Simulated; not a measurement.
Reactions of CH3FSSi, SMILES `F[SiH]1CS1`.

Gas-phase electronic energies from the program, PBE0-D4/def2-TZVP geometries. CCSD(T)/CBS adds triple-zeta CCSD(T) − MP2 to the extrapolated MP2 energy (def2 sets, frozen cores). Functionals use def2-TZVPP. Elements past krypton have def2 core potentials. For Br, Ge, I, Sn outer-core shells are correlated without core-valence functions, which leaves a few kJ/mol of doubt a bond. Scalar relativity is left out up to krypton. Each species was taken in one conformer, which may not be the lowest.

| reaction | CCSD(T)/CBS(def2) (kcal/mol) |
| --- | --- |
| `F[SiH]1CS1` + `[Cl][Sn][Br]` → `Cl[SiH]1CS1` + `[F][Sn][Br]` | 15.5 |
| `F[SiH]1CS1` + `C[SiH](F)[SiH2]O` → `O[SiH]1CS1` + `C[SiH](F)[SiH2]F` | -2.5 |
| `F[SiH]1CS1` + `CN(C)B[SiH3]` → `F[Si]1([SiH3])CS1` + `BN(C)C` | ? |
| `F[SiH]1CS1` + `[CH3][GeH2][Cl]` → `C[SiH]1CS1` + `[F][GeH2][Cl]` | 15.5 |
| `F[SiH]1CS1` + `[CH3][Al]([F])[I]` → `I[SiH]1CS1` + `[CH3][Al]([F])[F]` | 2.3 |

Problem. Fill in the missing values. (An estimate is asked.)

Solution. Computed: `F[SiH]1CS1` + `CN(C)B[SiH3]` → `F[Si]1([SiH3])CS1` + `BN(C)C`: -5.7 kcal/mol.

Largest T1 diagnostic: 0.014, for `[F][Sn][Br]`.

Wall-clock times of runs on species here (3 to 15 atoms): PBE0-D4/def2-TZVPP single point (16 runs), 1.4 to 9.1 s each; PBE0-D4/def2-TZVP vibrational analysis (15 runs), 18 s to 11 min each. They ran on 2 to 4 threads of various Arm Neoverse and Intel Xeon processors (where recorded). Some hosts were shared, and the program was a development build.
